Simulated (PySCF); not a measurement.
PySCF input for GeF₂ClBr, SMILES [F][Ge]([F])([Cl])[Br], PBE/def2-TZVP. The structure is a stationary point at TPSSh-D3(BJ)/def2-SVP.

```python
import numpy as np
from pyscf import gto, scf, dft, lo
from pyscf.data import radii
from pyscf.prop.polarizability import rks as pol

mol = gto.M(
    atom='''
    F     1.29361236    0.80380295   -1.37162661
    Ge    0.31014881    0.46670249    0.00000000
    F     1.29361237    0.80380294    1.37162661
    Cl   -1.34527213    1.79495752    0.00000000
    Br   -0.29543309   -1.71192030   -0.00000000
    ''',
    basis='def2-TZVP',
    charge=0,
    spin=0,
    symmetry=True,
    max_memory=1600,
    verbose=4,
)
mf = dft.RKS(mol, xc='pbe').density_fit(auxbasis='def2-universal-jkfit')
mf.grids.level = 3
mf.conv_tol = 1e-10
mf.max_cycle = 100
mf.kernel()
mf.analyze()

# [left out here: the lines that compute and print the populations, bond orders and multipoles]
```

Output:

```
[...]
MO #114 (A' #74), energy= 1.56421425188223 occ= 0
MO #115 (A" #41), energy= 1.65596196306478 occ= 0
MO #116 (A' #75), energy= 1.66283389823585 occ= 0
MO #117 (A' #76), energy= 1.70858540582481 occ= 0
MO #118 (A" #42), energy= 1.72732935942304 occ= 0
MO #119 (A" #43), energy= 1.76314446552698 occ= 0
MO #120 (A' #77), energy= 1.76985734333134 occ= 0
MO #121 (A' #78), energy= 1.8024375976304 occ= 0
MO #122 (A' #79), energy= 1.85381363865275 occ= 0
MO #123 (A" #44), energy= 1.87981342433054 occ= 0
MO #124 (A" #45), energy= 1.94659905952399 occ= 0
MO #125 (A' #80), energy= 1.96205619925758 occ= 0
MO #126 (A" #46), energy= 1.96926761273905 occ= 0
MO #127 (A' #81), energy= 1.97327646589313 occ= 0
MO #128 (A' #82), energy= 1.98465114744754 occ= 0
MO #129 (A" #47), energy= 2.02192940105231 occ= 0
MO #130 (A' #83), energy= 2.06263762932816 occ= 0
MO #131 (A" #48), energy= 2.11772667078829 occ= 0
MO #132 (A' #84), energy= 2.11795868816957 occ= 0
MO #133 (A' #85), energy= 2.13770520107773 occ= 0
MO #134 (A" #49), energy= 2.17747766939786 occ= 0
MO #135 (A' #86), energy= 2.19482694934315 occ= 0
MO #136 (A' #87), energy= 2.24332664122683 occ= 0
MO #137 (A" #50), energy= 2.33398409170334 occ= 0
MO #138 (A' #88), energy= 2.33514833530919 occ= 0
MO #139 (A" #51), energy= 2.38302078009655 occ= 0
MO #140 (A' #89), energy= 2.39795586269747 occ= 0
MO #141 (A" #52), energy= 2.46606950470071 occ= 0
MO #142 (A' #90), energy= 2.58009343653725 occ= 0
MO #143 (A' #91), energy= 2.61092743282489 occ= 0
MO #144 (A" #53), energy= 2.62885642244346 occ= 0
MO #145 (A' #92), energy= 2.71476571505834 occ= 0
MO #146 (A" #54), energy= 2.74840461376394 occ= 0
MO #147 (A' #93), energy= 2.75671993231054 occ= 0
MO #148 (A" #55), energy= 3.16971162140401 occ= 0
MO #149 (A" #56), energy= 3.22017462336273 occ= 0
MO #150 (A' #94), energy= 3.22877949490228 occ= 0
MO #151 (A' #95), energy= 3.23872609916698 occ= 0
MO #152 (A' #96), energy= 3.33391969016574 occ= 0
MO #153 (A" #57), energy= 3.39357507595735 occ= 0
MO #154 (A' #97), energy= 3.84674204760242 occ= 0
MO #155 (A' #98), energy= 3.85970713580946 occ= 0
MO #156 (A" #58), energy= 3.86400240607339 occ= 0
MO #157 (A' #99), energy= 3.87360345995494 occ= 0
MO #158 (A" #59), energy= 3.94261088507841 occ= 0
MO #159 (A" #60), energy= 3.97637403416961 occ= 0
MO #160 (A' #100), energy= 3.98112457731154 occ= 0
MO #161 (A' #101), energy= 4.59612686203199 occ= 0
MO #162 (A' #102), energy= 4.64109097697323 occ= 0
MO #163 (A" #61), energy= 4.81108053199234 occ= 0
MO #164 (A' #103), energy= 5.56367352214184 occ= 0
MO #165 (A" #62), energy= 6.69668400847217 occ= 0
MO #166 (A" #63), energy= 6.69847682172907 occ= 0
MO #167 (A' #104), energy= 6.70946934290999 occ= 0
MO #168 (A" #64), energy= 6.71201687430075 occ= 0
MO #169 (A' #105), energy= 6.71202644701932 occ= 0
MO #170 (A" #65), energy= 6.71524401735888 occ= 0
MO #171 (A' #106), energy= 6.71618186034307 occ= 0
MO #172 (A' #107), energy= 6.73633370313288 occ= 0
MO #173 (A' #108), energy= 6.74864106379004 occ= 0
MO #174 (A' #109), energy= 6.76266588459709 occ= 0
MO #175 (A" #66), energy= 6.76615626762286 occ= 0
MO #176 (A" #67), energy= 6.76788837908143 occ= 0
MO #177 (A" #68), energy= 6.79913925158289 occ= 0
MO #178 (A' #110), energy= 6.80896137520441 occ= 0
MO #179 (A' #111), energy= 7.29936883342104 occ= 0
MO #180 (A" #69), energy= 8.09758551449515 occ= 0
MO #181 (A" #70), energy= 8.10169920843948 occ= 0
MO #182 (A' #112), energy= 8.12909130723113 occ= 0
MO #183 (A' #113), energy= 8.14613593882922 occ= 0
MO #184 (A" #71), energy= 8.34301504836457 occ= 0
MO #185 (A' #114), energy= 8.35209163092092 occ= 0
MO #186 (A" #72), energy= 8.36789724729569 occ= 0
MO #187 (A' #115), energy= 8.41758156443966 occ= 0
MO #188 (A' #116), energy= 8.66090650533209 occ= 0
MO #189 (A" #73), energy= 8.71327296872029 occ= 0
MO #190 (A" #74), energy= 10.4983944370791 occ= 0
MO #191 (A' #117), energy= 10.5015229827087 occ= 0
MO #192 (A' #118), energy= 10.7844202091396 occ= 0
MO #193 (A' #119), energy= 24.8048087054202 occ= 0
MO #194 (A' #120), energy= 56.3999445885591 occ= 0
MO #195 (A" #75), energy= 56.5169994488156 occ= 0
 ** Mulliken pop on meta-lowdin orthogonal AOs  **
 ** Mulliken pop  **
pop of  0 F 1s            1.99995
pop of  0 F 2s            1.87680
pop of  0 F 3s            0.00272
pop of  0 F 4s            0.00045
pop of  0 F 5s            0.00004
pop of  0 F 2px           1.84936
pop of  0 F 2py           1.91807
pop of  0 F 2pz           1.78586
pop of  0 F 3px           0.00127
pop of  0 F 3py           0.00182
pop of  0 F 3pz           0.00067
pop of  0 F 4px           0.00025
pop of  0 F 4py           0.00014
pop of  0 F 4pz           0.00044
pop of  0 F 3dxy          0.00060
pop of  0 F 3dyz          0.00106
pop of  0 F 3dz^2         0.00170
pop of  0 F 3dxz          0.00227
pop of  0 F 3dx2-y2       0.00063
pop of  0 F 4dxy          0.00009
pop of  0 F 4dyz          0.00016
pop of  0 F 4dz^2         0.00027
pop of  0 F 4dxz          0.00042
pop of  0 F 4dx2-y2       0.00010
pop of  0 F 4f-3          0.00001
pop of  0 F 4f-2          0.00003
pop of  0 F 4f-1          0.00002
pop of  0 F 4f+0          0.00003
pop of  0 F 4f+1          0.00007
pop of  0 F 4f+2          0.00004
pop of  0 F 4f+3          0.00001
pop of  1 Ge 1s           1.99998
pop of  1 Ge 2s           1.99964
pop of  1 Ge 3s           1.99888
pop of  1 Ge 4s           0.97551
pop of  1 Ge 5s           0.01435
pop of  1 Ge 6s           0.00110
pop of  1 Ge 2px          1.99995
pop of  1 Ge 2py          1.99995
pop of  1 Ge 2pz          1.99995
pop of  1 Ge 3px          1.99977
pop of  1 Ge 3py          1.99976
pop of  1 Ge 3pz          1.99977
pop of  1 Ge 4px          0.54393
pop of  1 Ge 4py          0.60985
pop of  1 Ge 4pz          0.48045
pop of  1 Ge 5px          0.01735
pop of  1 Ge 5py          0.01872
pop of  1 Ge 5pz          0.01598
pop of  1 Ge 6px          0.00031
pop of  1 Ge 6py          0.00050
pop of  1 Ge 6pz          0.00021
pop of  1 Ge 3dxy         1.99917
pop of  1 Ge 3dyz         1.99933
pop of  1 Ge 3dz^2        1.99934
pop of  1 Ge 3dxz         1.99905
pop of  1 Ge 3dx2-y2      1.99918
pop of  1 Ge 4dxy         0.00713
pop of  1 Ge 4dyz         0.00756
pop of  1 Ge 4dz^2        0.00816
pop of  1 Ge 4dxz         0.00634
pop of  1 Ge 4dx2-y2      0.00723
pop of  1 Ge 5dxy         0.00256
pop of  1 Ge 5dyz         0.00380
pop of  1 Ge 5dz^2        0.00269
pop of  1 Ge 5dxz         0.00177
pop of  1 Ge 5dx2-y2      0.00321
pop of  1 Ge 6dxy         0.00093
pop of  1 Ge 6dyz         0.00048
pop of  1 Ge 6dz^2        0.00056
pop of  1 Ge 6dxz         0.00064
pop of  1 Ge 6dx2-y2      0.00082
pop of  1 Ge 4f-3         0.00159
pop of  1 Ge 4f-2         0.00177
pop of  1 Ge 4f-1         0.00099
pop of  1 Ge 4f+0         0.00250
pop of  1 Ge 4f+1         0.00140
pop of  1 Ge 4f+2         0.00119
pop of  1 Ge 4f+3         0.00169
pop of  2 F 1s            1.99995
pop of  2 F 2s            1.87680
pop of  2 F 3s            0.00272
pop of  2 F 4s            0.00045
pop of  2 F 5s            0.00004
pop of  2 F 2px           1.84936
pop of  2 F 2py           1.91807
pop of  2 F 2pz           1.78586
pop of  2 F 3px           0.00127
pop of  2 F 3py           0.00182
pop of  2 F 3pz           0.00067
pop of  2 F 4px           0.00025
pop of  2 F 4py           0.00014
pop of  2 F 4pz           0.00044
pop of  2 F 3dxy          0.00060
pop of  2 F 3dyz          0.00106
pop of  2 F 3dz^2         0.00170
pop of  2 F 3dxz          0.00227
pop of  2 F 3dx2-y2       0.00063
pop of  2 F 4dxy          0.00009
pop of  2 F 4dyz          0.00016
pop of  2 F 4dz^2         0.00027
pop of  2 F 4dxz          0.00042
pop of  2 F 4dx2-y2       0.00010
pop of  2 F 4f-3          0.00001
pop of  2 F 4f-2          0.00003
pop of  2 F 4f-1          0.00002
pop of  2 F 4f+0          0.00003
pop of  2 F 4f+1          0.00007
pop of  2 F 4f+2          0.00004
pop of  2 F 4f+3          0.00001
pop of  3 Cl 1s           1.99999
pop of  3 Cl 2s           1.99963
pop of  3 Cl 3s           1.87723
pop of  3 Cl 4s           0.00180
pop of  3 Cl 5s           0.00021
pop of  3 Cl 2px          1.99988
pop of  3 Cl 2py          1.99988
pop of  3 Cl 2pz          1.99990
pop of  3 Cl 3px          1.65157
pop of  3 Cl 3py          1.74059
pop of  3 Cl 3pz          1.91704
pop of  3 Cl 4px          0.00211
pop of  3 Cl 4py          0.00202
pop of  3 Cl 4pz          0.00092
pop of  3 Cl 5px          0.00031
pop of  3 Cl 5py          0.00023
pop of  3 Cl 5pz          0.00014
pop of  3 Cl 6px          0.00011
pop of  3 Cl 6py          0.00011
pop of  3 Cl 6pz          0.00007
pop of  3 Cl 3dxy         0.00775
pop of  3 Cl 3dyz         0.00162
pop of  3 Cl 3dz^2        0.00277
pop of  3 Cl 3dxz         0.00232
pop of  3 Cl 3dx2-y2      0.00404
pop of  3 Cl 4dxy         0.00034
pop of  3 Cl 4dyz         0.00013
pop of  3 Cl 4dz^2        0.00014
pop of  3 Cl 4dxz         0.00023
pop of  3 Cl 4dx2-y2      0.00035
pop of  3 Cl 4f-3         0.00047
pop of  3 Cl 4f-2         0.00021
pop of  3 Cl 4f-1         0.00013
pop of  3 Cl 4f+0         0.00013
pop of  3 Cl 4f+1         0.00020
pop of  3 Cl 4f+2         0.00002
pop of  3 Cl 4f+3         0.00035
pop of  4 Br 1s           1.99997
pop of  4 Br 2s           1.99923
pop of  4 Br 3s           1.99858
pop of  4 Br 4s           1.91767
pop of  4 Br 5s           0.00187
pop of  4 Br 6s           0.00186
pop of  4 Br 2px          1.99998
pop of  4 Br 2py          1.99998
pop of  4 Br 2pz          1.99998
pop of  4 Br 3px          1.99974
pop of  4 Br 3py          1.99963
pop of  4 Br 3pz          1.99975
pop of  4 Br 4px          1.88338
pop of  4 Br 4py          1.41174
pop of  4 Br 4pz          1.91648
pop of  4 Br 5px          0.00134
pop of  4 Br 5py          0.00351
pop of  4 Br 5pz          0.00090
pop of  4 Br 6px          0.00031
pop of  4 Br 6py          0.00052
pop of  4 Br 6pz          0.00027
pop of  4 Br 3dxy         1.99986
pop of  4 Br 3dyz         1.99987
pop of  4 Br 3dz^2        1.99988
pop of  4 Br 3dxz         1.99989
pop of  4 Br 3dx2-y2      1.99986
pop of  4 Br 4dxy         0.00460
pop of  4 Br 4dyz         0.00326
pop of  4 Br 4dz^2        0.00270
pop of  4 Br 4dxz         0.00045
pop of  4 Br 4dx2-y2      0.00640
pop of  4 Br 5dxy         0.00047
pop of  4 Br 5dyz         0.00039
pop of  4 Br 5dz^2        0.00019
pop of  4 Br 5dxz         0.00013
pop of  4 Br 5dx2-y2      0.00039
pop of  4 Br 6dxy         0.00004
pop of  4 Br 6dyz         0.00002
pop of  4 Br 6dz^2        0.00002
pop of  4 Br 6dxz         0.00001
pop of  4 Br 6dx2-y2      0.00003
pop of  4 Br 4f-3         0.00059
pop of  4 Br 4f-2         0.00010
pop of  4 Br 4f-1         0.00041
pop of  4 Br 4f+0         0.00020
pop of  4 Br 4f+1         0.00007
pop of  4 Br 4f+2         0.00025
pop of  4 Br 4f+3         0.00061
 [note: PySCF takes these on meta-Lowdin orbitals]
 ** Mulliken atomic charges  **
charge of    0F =     -0.44534
charge of    1Ge =      1.26302
charge of    2F =     -0.44534
charge of    3Cl =     -0.21495
charge of    4Br =     -0.15739
Dipole moment(X, Y, Z, Debye): -1.14251, -0.81273,  0.00000
Mulliken charges [-0.2893  0.96   -0.2893 -0.2023 -0.1791] spin [0. 0. 0. 0. 0.]
lowdin charges [-0.08   -0.2349 -0.08    0.1969  0.1981] spin [0. 0. 0. 0. 0.]
meta_lowdin charges [-0.4453  1.263  -0.4453 -0.2149 -0.1574] spin [0. 0. 0. 0. 0.]
IAO charges [-0.4668  1.3113 -0.4668 -0.228  -0.1497] spin [0. 0. 0. 0. 0.]
bond order F1-Ge2: Mayer 1.046, Wiberg (Lowdin) 1.545
bond order Ge2-F3: Mayer 1.046, Wiberg (Lowdin) 1.545
bond order Ge2-Cl4: Mayer 1.109, Wiberg (Lowdin) 1.760
bond order Ge2-Br5: Mayer 1.097, Wiberg (Lowdin) 1.750
dipole / D [-1.1425 -0.8127  0.    ] traceless quadrupole (Buckingham) / D A [[-1.1161 -1.5121 -0.    ]
 [-1.5121  4.0394  0.    ]
 [-0.      0.     -2.9233]]
ESP charges [-1.128e-01  1.823e-01 -1.128e-01 -1.000e-04  4.340e-02]
Isotropic polarizability 58.5587629655
Polarizability anisotropy 24.9779017106
 [note: in bohr^3; PySCF takes this from the diagonal elements only, leaving out the xy element (-3.62), so the full anisotropy is slightly larger]
```

The run converged.
